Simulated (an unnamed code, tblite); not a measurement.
Cost and result up the ladder for Al(NHMe2)H3 (C2H10AlN) (14 atoms). The state is a singlet with charge 0. Geometry: r2SCAN-D4/def2-SVP.

Cartesian coordinates in Å:
```
Al -0.502 0.463 1.700
N 0.438 0.005 -0.080
C 0.061 0.946 -1.150
C 0.200 -1.398 -0.465
H 1.438 0.120 0.113
H 0.293 1.972 -0.832
H -1.024 0.872 -1.317
H 0.587 0.720 -2.094
H 0.738 -1.662 -1.392
H 0.522 -2.060 0.352
H -0.879 -1.541 -0.621
H -0.033 1.992 1.874
H 0.187 -0.631 2.657
H -2.026 0.203 1.255
```

The unnamed code on 4 threads of Arm Neoverse V2 on a shared host; xTB runs through tblite. Times are rough, summed over both states, and most runs start from the orbitals of an earlier one. PBE0-D4/def2-TZVP serves as the yardstick here, not as an exact answer. The other state is a triplet.

The xTB rows come from tblite. HOMO above LUMO, or a gap near zero within one spin, warns that the state may not be the lowest or that an electron is smeared out.

Run but left out: PBE-D4/def2-TZVP (triplet: an occupied level 0.20 eV above an empty one).

xTB has no spin-polarisation term.

```csv
level,functions,wall time,vertical triplet (eV),difference from PBE0-D4/def2-TZVP (eV),remarks
GFN2-xTB,31,–,6.69,0.53,–
GFN1-xTB,41,–,7.41,1.26,–
r2SCAN-D4/def2-TZVP,190,9.9 s,5.97,-0.18,gap within one spin near zero (triplet)
PBE0-D4/def2-TZVP,190,11 s,6.15,0.00,–
```
